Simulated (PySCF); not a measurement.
## Gas-phase XPS of `C=C[Si@H]([SiH3])Cl`, computed

Species: C2H7ClSi2.
Z-matrix (Å and degrees, GFN2-xTB geometry), rows numbered from 1:
```
C 
C   1  1.3244
Si  2  1.8869  1  125.35
Si  3  2.3195  2  111.19  1   110.18
Cl  3  2.0395  2  107.63  1   -11.84
H   1  1.0795  2  122.78  3  -178.63
H   1  1.0783  2  121.45  3     1.74
H   2  1.0838  1  118.31  3   178.15
H   3  1.4706  2  106.77  1  -123.92
H   4  1.4655  3  110.27  2    98.53
H   4  1.4641  3  113.63  2  -141.39
H   4  1.4664  3  111.70  2   -20.02
```

Computed, not measured: delta-SCF UKS SCAN, pcX-2 on the ionised atom, pcseg-1 elsewhere, spin-free X2C in PySCF 2.14.0. These are vertical core ionisation energies against the vacuum level, from separate self-consistent calculations with and without the core hole.

Question: What binding energy does each computed site have?

Answer: 
```json
{"atom(s)": "Si4", "bonded to": "3 H and Si", "level": "Si 2p3/2", "binding energy (eV)": "106.60", "2p1/2 (eV)": "107.22", "above the level's lowest (eV)": "0.00", "count": "1"}
{"atom(s)": "Si3", "bonded to": "Cl, C, H and Si", "level": "Si 2p3/2", "binding energy (eV)": "107.31", "2p1/2 (eV)": "107.93", "above the level's lowest (eV)": "+0.71", "count": "1"}
{"atom(s)": "Cl5", "bonded to": "Si", "level": "Cl 2p3/2", "binding energy (eV)": "205.85", "2p1/2 (eV)": "207.50", "above the level's lowest (eV)": "0.00", "count": "1"}
{"atom(s)": "C2", "bonded to": "C (double bond), H and Si", "level": "C 1s", "binding energy (eV)": "290.23", "2p1/2 (eV)": "–", "above the level's lowest (eV)": "0.00", "count": "1"}
{"atom(s)": "C1", "bonded to": "C (double bond) and 2 H", "level": "C 1s", "binding energy (eV)": "290.43", "2p1/2 (eV)": "–", "above the level's lowest (eV)": "+0.20", "count": "1"}
{"atom(s)": "Si4", "bonded to": "3 H and Si", "level": "Si 1s", "binding energy (eV)": "1846.24", "2p1/2 (eV)": "–", "above the level's lowest (eV)": "0.00", "count": "1"}
{"atom(s)": "Si3", "bonded to": "Cl, C, H and Si", "level": "Si 1s", "binding energy (eV)": "1847.10", "2p1/2 (eV)": "–", "above the level's lowest (eV)": "+0.86", "count": "1"}
{"atom(s)": "Cl5", "bonded to": "Si", "level": "Cl 1s", "binding energy (eV)": "2828.42", "2p1/2 (eV)": "–", "above the level's lowest (eV)": "0.00", "count": "1"}
```

The 2 C 1s values lie within 0.20 eV of each other; Gaussian lines of 0.5 eV full width would blend them into one maximum.

Lowest listed Si 1s: Si4, bonded to 3 H and Si. Highest, 0.86 eV above it: Si3, bonded to Cl, C, H and Si. Summing the Pauling electronegativity differences to the bonded atoms, each weighted by its formal bond order, gives +0.90 for the lowest site and +2.21 for the highest.

Lowest listed Si 2p3/2: Si4, bonded to 3 H and Si. Highest, 0.71 eV above it: Si3, bonded to Cl, C, H and Si.

Question: What is the longest wavelength that can ionise Si 1s of Si4 vertically?

Answer: λ = hc/E = 12398.42 eV Å / 1846.24 eV = 6.715 Å.

Spin–orbit and ligand-field terms were added within each 2p shell after the spin-free SCF. 2p1/2 minus 2p3/2 (ligand field included): Si 0.63 eV, Cl 1.65 eV. Isolated species at its GFN2-xTB geometry (one conformer only).

Cost: the PySCF run behind this (12 atoms in its input) took 1.8 min on one thread of Arm Neoverse N1, with a peak memory of 0.65 GiB. The host was shared with other jobs, which can slow a run.
